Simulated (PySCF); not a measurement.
[Tl(CO3)]+: from a saddle point downhill

PySCF 2.14.0, RKS PBE0, Tl def2-SVP with ECP60, O def2-SVP, C def2-SVP; non-relativistic Hamiltonian with scalar-relativistic core potentials where named; density fitting; no spin-orbit coupling. Relaxed within the symmetry of its start, the geometry (C2v) is

```xyz
5

Tl    0.0000    0.0000   -0.8238
O     1.0756    0.0000    2.1914
O    -1.0756    0.0000    2.1914
C     0.0000    0.0000    2.8182
O     0.0000    0.0000    4.0597
```

and its lowest harmonic modes are -93, 14, 64, 235, 350, 767 cm⁻¹ (negative: unstable). It was moved along the lowest mode and relaxed again, within the group Cs that the move left.

Task: Where does it end, and how much lower?

Result: In Cs, nearly C2v, 1.070 eV lower, after 32 steps:
```xyz
5

Tl   -0.8298    0.0000   -1.0510
O     1.2071    0.0000    3.4826
O    -0.0731    0.0000    1.5016
C     0.2036    0.0000    2.6557
O    -0.3160    0.0000    3.8480
```

Task: How do the contacts change?

Result: 
```tsv
contact	saddle (Å)	end (Å)
Tl1–O2 (CO3)	3.201	4.970
Tl1–O3 (CO3)	3.201	2.662
```


Task: Is the end a minimum?

Result: Yes; lowest modes 39, 69, 107, 578, 673, 724 cm⁻¹.

Some metal–ligand contacts ended over 25 % longer than in the template from which the work began, so those ligands are loosely bound or lost.

State: singlet.

Timing: of two of the runs behind this (PySCF; inputs of 5 atoms), the shorter took 54 s of wall time and the longer 84 s, on 2 threads of Arm Neoverse N1. The hosts were shared with other jobs, which can slow a run.
